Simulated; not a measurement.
Task: Predict a relaxed structure of In(NH2tBu)Me3 (C7H20InN), charge 0, singlet, at PBE-D4/def2-SVP.

Result: 
```
atom   x (Å)   y (Å)   z (Å)
 In1   1.029  -1.573   0.295
  N2  -0.128   0.552   0.757
  C3  -0.888   1.387  -0.220
  C4  -1.509   2.600   0.497
  C5   0.094   1.852  -1.302
  C6  -1.988   0.510  -0.833
  H7  -0.748   0.284   1.535
  H8   0.613   1.122   1.192
  H9  -2.211   2.278   1.294
 H10  -2.077   3.234  -0.214
 H11  -0.726   3.235   0.962
 H12   0.911   2.467  -0.867
 H13   0.557   0.989  -1.818
 H14  -0.428   2.474  -2.055
 H15  -1.553  -0.365  -1.354
 H16  -2.680   0.130  -0.053
 H17  -2.586   1.093  -1.560
 C18   2.506  -0.946  -1.217
 H19   2.950   0.038  -0.963
 H20   2.063  -0.881  -2.232
 H21   3.332  -1.685  -1.257
 C22  -0.679  -2.848  -0.271
 H23  -0.425  -3.912  -0.087
 H24  -0.945  -2.745  -1.343
 H25  -1.575  -2.608   0.337
 C26   1.681  -1.650   2.408
 H27   0.815  -1.661   3.103
 H28   2.333  -0.792   2.674
 H29   2.263  -2.576   2.595
```
 This is one stationary point.

In the def2 sets In takes a core potential; there is no spin–orbit coupling.

Run time: the PBE-D4/def2-SVP relaxation behind this (29 atoms in its input) needed 13 s on one NVIDIA H100 GPU, with 2 threads of AMD EPYC 7R13. The host and GPU were shared, so the time is rough. The program was a development build.
